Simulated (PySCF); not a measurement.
A homologous series of growing length: n-germane amino/cyano. Gas-phase values, no solvent. One relaxed conformer stands for each flexible species; it need not be the lowest. Strings in code marks are SMILES.

Level of theory: PBE-D3(BJ)/def2-TZVP // PBE0-D3(BJ)/def2-SVP (PySCF). 

```csv
n,species,HOMO–LUMO gap (eV)
2,`N#[C][GeH2][GeH2][NH2]`,4.94
3,`N#[C][GeH2][GeH2][GeH2][NH2]`,4.60
4,`N#[C][GeH2][GeH2][GeH2][GeH2][NH2]`,4.35
5,`N#[C][GeH2][GeH2][GeH2][GeH2][GeH2][NH2]`,4.17
```

**Question.** Fit the HOMO–LUMO gap to a + b/n by least squares and give the limit of the infinite chain.

**Answer.** a = 3.71 eV and b = 2.52 eV, with a largest residual of 0.05 eV. The limit a is a rough one, since such series level off at large n.
